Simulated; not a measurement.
Results of a calculation; reference values are marked as such.
At-, configuration [Rn]. Level of theory: scalar-relativistic Kohn-Sham, PBE, spin-polarised, spherical densities, finite nucleus; Fermi nuclear charge, rms radius 5.5391 fm; hard spherical wall at 20 bohr (a radial shooting solver on a logarithmic mesh with Libxc functionals).

Unscreened Slater integrals over Kohn-Sham orbitals (hartree). They are taken over the spin-up orbitals. Empty in this configuration: 7s.

\begin{tabular}{lr}
integral & value \\ \hline
F0(6p,6p) & 0.31683 \\
F2(6p,6p) & 0.16415 \\
F0(6p,6s) & 0.36741 \\
G1(6p,6s) & 0.21031 \\
F0(6p,5d) & 0.40549 \\
F2(6p,5d) & 0.11472 \\
G1(6p,5d) & 0.038172 \\
G3(6p,5d) & 0.033223 \\
F0(6p,5p) & 0.41370 \\
F2(6p,5p) & 0.088984 \\
G0(6p,5p) & 0.013956 \\
G2(6p,5p) & 0.018905 \\
F0(6p,7s) & 0.092771 \\
G1(6p,7s) & 0.0029872 \\
F0(6s,6s) & 0.45582 \\
F0(6s,5d) & 0.54442 \\
G2(6s,5d) & 0.10282 \\
F0(6s,5p) & 0.56367 \\
G1(6s,5p) & 0.043151 \\
F0(6s,7s) & 0.093183 \\
G0(6s,7s) & 0.00043142 \\
F0(5d,5d) & 0.80280 \\
F2(5d,5d) & 0.42256 \\
F4(5d,5d) & 0.28427 \\
F0(5d,5p) & 0.88486 \\
F2(5d,5p) & 0.45388 \\
G1(5d,5p) & 0.55828 \\
G3(5d,5p) & 0.34937 \\
F0(5d,7s) & 0.093511 \\
G2(5d,7s) & 0.00032770 \\
F0(5p,5p) & 1.0038 \\
F2(5p,5p) & 0.54226 \\
F0(5p,7s) & 0.093590 \\
G1(5p,7s) & 0.00016564 \\
F0(7s,7s) & 0.075580 \\
\end{tabular}

Run time: the run behind this took 0.3 s on one thread (processor not recorded).
